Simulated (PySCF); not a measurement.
Geometry:
```tsv
atom	x (Å)	y (Å)	z (Å)
W1	-1.346	-0.006	0.329
C2	0.103	0.001	2.225
C3	-0.691	-1.181	2.277
C4	-2.051	-0.792	2.417
C5	-2.098	0.639	2.449
C6	-0.767	1.123	2.332
H7	1.190	0.038	2.168
H8	-0.318	-2.203	2.229
H9	-2.901	-1.465	2.512
H10	-2.991	1.247	2.577
H11	-0.463	2.169	2.335
Sn12	1.178	0.023	-1.039
C13	0.974	0.033	-3.181
C14	2.257	1.795	-0.427
C15	2.274	-1.742	-0.439
H16	1.964	0.032	-3.660
H17	0.424	0.931	-3.496
H18	0.419	-0.859	-3.504
H19	1.676	2.688	-0.697
H20	2.431	1.797	0.659
H21	3.229	1.834	-0.940
H22	2.432	-1.758	0.649
H23	1.709	-2.638	-0.732
H24	3.254	-1.761	-0.938
C25	-1.200	1.576	-0.857
O26	-1.126	2.543	-1.488
C27	-3.169	-0.002	-0.456
O28	-4.243	-0.001	-0.869
C29	-1.188	-1.554	-0.898
O30	-1.106	-2.506	-1.551
```

Geometry: PBE0-D3(BJ)/def2-SVP; GIAO shifts from PySCF 2.14, gas phase, scalar relativity only through the core potential, averaged over equivalent atoms.

At KT2/pcSseg-1 (def2-TZVP on Sn, def2-TZVP on W) (398 basis functions):
```json
{"atoms": "C27", "δ (ppm)": "222.0"}
{"atoms": "C25/C29", "δ (ppm)": "215.1"}
{"atoms": "C2/C3/C4/C5/C6", "δ (ppm)": "84.9"}
{"atoms": "C13/C14/C15", "δ (ppm)": "-1.5"}
{"atoms": "H7/H8/H9/H10/H11", "δ (ppm)": "5.02"}
{"atoms": "H16/H17/H18/H19/H20/H21/H22/H23/H24", "δ (ppm)": "0.39"}
{"atoms": "O28", "δ (ppm)": "438.1"}
{"atoms": "O26/O30", "δ (ppm)": "414.3"}
```

δ = σ(ref) − σ, references computed at the same level: ¹³C (σ = 183.22 ppm), ¹H (σ = 31.18 ppm) against TMS; ¹⁷O (σ = 330.66 ppm) against H2O.

What do these become at PBE0/pcSseg-1 (def2-TZVP on Sn, def2-TZVP on W)?

Results:


```
                              atoms  δ at PBE0/pcSseg-1 (def2-TZVP on Sn, def2-TZVP on W)  change
                                C27                                                 246.4   +24.4
                            C25/C29                                                 238.3   +23.2
                     C2/C3/C4/C5/C6                                                  92.4    +7.5
                        C13/C14/C15                                                  -3.9    -2.4
                   H7/H8/H9/H10/H11                                                  5.10   +0.08
H16/H17/H18/H19/H20/H21/H22/H23/H24                                                  0.30   -0.09
                                O28                                                 461.5   +23.4
                            O26/O30                                                 434.6   +20.3
```

Scale: ¹³C (σ = 184.41 ppm) and ¹H (σ = 31.27 ppm) vs TMS; ¹⁷O (σ = 334.56 ppm) against H2O (reference shieldings calculated alike).

The largest change is at C27 (carbon bonded to O, W). Cost: 398 basis functions. The order of the carbon signals is the same at both levels.

Sn, W is described by an effective core potential, so it has no shielding of its own here; spin–orbit effects on the atoms bonded to it, which can be large, are absent, and the values of these neighbours are rough. Unscaled 17O shifts of doubly bonded oxygen tend to come out too high, by tens of ppm or more. Experimental scales use liquid or dissolved standards, which lie at an offset from isolated H2O (liquid H2O: subtract about 36 ppm).

Of two timed runs behind this (inputs of 30 atoms), the shorter took 2.4 min of wall time and the longer 3 min, on 2 threads of Intel Xeon 6975P-C. The hosts were shared with other jobs, which can slow a run.
